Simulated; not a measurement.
Cost and result for the atomization energy of CH$_{8}$GeSi$_{2}$ (`[CH3][GeH]1[SiH2][SiH2]1`) (12 atoms, 12 bonds).

Cartesian coordinates in Å:
```
C 1.434 1.536 0.328
Ge 0.439 -0.104 0.710
Si -0.265 -1.545 -1.052
Si -1.859 -0.306 0.117
H 1.282 2.257 1.131
H 2.498 1.312 0.241
H 1.084 1.967 -0.609
H 0.860 -0.795 2.017
H -0.197 -3.017 -0.871
H 0.022 -1.133 -2.450
H -2.501 0.825 -0.600
H -2.798 -0.997 1.038
```

Charge 0, multiplicity 1. Correlated methods include outer-core shells of Ge, which these sets cover unevenly. Scalar relativity is left out up to krypton. The structure was optimised at the PBE0-D4/def2-TZVP level. Program: an electronic-structure code. All runs use 4 threads of an Arm Neoverse V1 on a shared host. Times are those of one run each, without the atoms' runs, and a repeat can differ threefold. Electronic energies, without spin–orbit coupling; frozen cores. CCSD(T)/CBS adds CCSD(T) − MP2 in def2-TZVPP to the MP2 limit, and its time is that of the two runs behind it. T1 = 0.012. With those shells the extrapolation isn't a true limit. B3LYP takes the VWN-RPA correlation (the form of Gaussian; ORCA's B3LYP/G).

CCSD(T)/CBS is a level of theory with its own doubt, some kJ/mol a heavy atom from the limit and from the frozen cores, so smaller differences don't rank the functionals.

```
                             level  functions  wall time
   PBE-D4/def2-TZVPP (with forces)        275      3.2 s
                PBE0-D4/def2-TZVPP        275      4.4 s
r2SCAN-D4/def2-TZVPP (with forces)        275        6 s
 B3LYP-D4/def2-TZVPP (with forces)        275        7 s
                 B2PLYP/def2-TZVPP        275      7.5 s
                ωB97X-V/def2-TZVPP        275       11 s
  ωB97M-V/def2-TZVPP (with forces)        275       16 s
                    MP2/def2-QZVPP        526       31 s
                CCSD(T)/def2-TZVPP        275    3.8 min
                 CCSD(T)/CBS(def2)          –    4.3 min
```

Q: What atomization energy does each give, and how far from CCSD(T)/CBS? (An estimate is asked.)

A: the program gave:
| level | atomization (kcal/mol) | difference from CCSD(T)/CBS | per bond |
| --- | --- | --- | --- |
| PBE-D4/def2-TZVPP (with forces) | 880.2 | -2.3 | -0.2 |
| PBE0-D4/def2-TZVPP | 876.8 | -5.7 | -0.5 |
| r2SCAN-D4/def2-TZVPP (with forces) | 884.2 | 1.7 | 0.1 |
| B3LYP-D4/def2-TZVPP (with forces) | 875.9 | -6.6 | -0.6 |
| B2PLYP/def2-TZVPP | 865.0 | -17.5 | -1.5 |
| ωB97X-V/def2-TZVPP | 887.2 | 4.7 | 0.4 |
| ωB97M-V/def2-TZVPP (with forces) | 876.7 | -5.8 | -0.5 |
| MP2/def2-QZVPP | 868.5 | -14.0 | -1.2 |
| CCSD(T)/def2-TZVPP | 862.1 | -20.4 | -1.7 |
| CCSD(T)/CBS(def2) | 882.5 | 0.0 | 0.0 |

In def2-TZVPP, CCSD(T) changes the Hartree–Fock value by +208.9 kcal/mol (the triples alone add +10.8 kcal/mol) and MP2 changes it by +203.5 kcal/mol; breaking electron pairs costs correlation energy, which Hartree–Fock lacks. The D4 term adds +11.0 kcal/mol with B3LYP and +5.8 kcal/mol with PBE0; it sums over pairs of atoms, weighted by their polarisabilities, and B3LYP, whose exchange is more repulsive, gets the larger term. From PBE to PBE0 (25 % exact exchange), in def2-TZVPP and without D4, the atomization energy moves by −2.5 kcal/mol: exact exchange takes away binding that semilocal exchange gives to molecules.

For some Ge, Se and Sn compounds the MP2-based and the directly extrapolated limit differ by 10 to 25 kJ/mol.
